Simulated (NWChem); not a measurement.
```csv
,SMILES,formula,geometry optimised at
A,C#C[SiH2]C,C3H6Si,PBE-D3(BJ)/def2-SVP
B,[Br][SbH2],SbH2Br,PBE0/def2-SVP
C,[CH3][Bi]([CH3])[Cl],C2H6BiCl,PBE0/def2-SVP
D,[OH][AlH][N]=C=O,CH2AlNO2,PBE0/def2-SVP
```

**Question.** Rank by dipole moment, lowest first, as NWChem gives it at PBE/def2-TZVP; def2 core potentials past Kr. Flexible species stand in one conformer each, which need not be the lowest.

**Answer.** A (0.80 D), B (2.28 D), D (3.17 D), C (3.46 D)
